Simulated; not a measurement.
`[OH][GeH2][SiH](O)O` + `[CH3][Ge]([OH])([F])[Cl]` → `[OH][GeH2][SiH](O)F` + `[CH3][Ge]([OH])([OH])[Cl]`  (redistribution)

Isolated molecules relaxed with PBE0-D4/def2-TZVP; ΔE leaves out vibrations. CCSD(T)/CBS adds triple-zeta CCSD(T) − MP2 to the extrapolated MP2 energy (def2 sets, frozen cores). DFT in def2-TZVPP. B3LYP here is the variant with VWN-RPA as its local correlation; programs differ in this. For Ge outer-core shells are correlated without core-valence functions, which leaves a few kJ/mol of doubt a bond. Scalar relativity is left out up to krypton. Each species was taken in one conformer, which may not be the lowest.

```
             level  ΔE (kJ/mol)  difference from CCSD(T)/CBS
            PBE-D4         -1.6                          4.2
         r2SCAN-D4         -1.6                          4.2
           PBE0-D4         -2.3                          3.5
          B3LYP-D4         -1.8                          4.0
           ωB97X-V         -1.5                          4.3
           ωB97M-V         -0.9                          4.9
            B2PLYP         -2.7                          3.1
               PBE         -1.8                          4.0
            r2SCAN         -1.6                          4.2
              PBE0         -2.4                          3.4
             B3LYP         -2.1                          3.7
     HF/def2-TZVPP         -4.7                          1.1
    MP2/def2-TZVPP         -4.3                          1.5
SCS-MP2/def2-TZVPP         -4.7                          1.1
   CCSD/def2-TZVPP         -4.6                          1.2
CCSD(T)/def2-TZVPP         -4.3                          1.5
     HF/def2-QZVPP         -5.2                          0.6
    MP2/def2-QZVPP         -5.3                          0.5
SCS-MP2/def2-QZVPP         -5.6                          0.2
      HF/CBS(def2)         -5.3                          0.5
     MP2/CBS(def2)         -5.8                          0.0
    CCSD/CBS(def2)         -6.1                         -0.3
       CCSD(T)/CBS         -5.8                            0
```

Largest T1 diagnostic among the species: 0.012.

CCSD(T)/CBS has its own doubt, a few kJ/mol and more with outer-core shells, so smaller differences from it don't rank the levels.

Wall-clock times of runs on species here (9 to 11 atoms): PBE-D4/def2-TZVPP single point (4 runs), 2.9 to 6.5 s each on 2 to 4 threads; r2SCAN-D4/def2-TZVPP single point (4 runs), 5.5 to 10 s each on 2 to 4 threads; B97M-V/def2-TZVPP single point (3 runs), 9.5 to 17 s each on 2 to 4 threads; wB97M-V/def2-TZVPP single point (4 runs), 13 to 29 s each on 2 to 4 threads; PBE0-D4/def2-TZVP relaxation (4 runs), 27 to 51 s each on 2 to 4 threads, plus one NVIDIA H100 GPU for 2 of the runs; PBE0-D4/def2-TZVP vibrational analysis (3 runs), 75 s to 3.1 min each on 2 to 4 threads, plus one NVIDIA H100 GPU for one of the runs. They ran on AMD EPYC 7R13 or Arm Neoverse V2 (where recorded). Some hosts and some GPUs were shared, and the program was a development build.
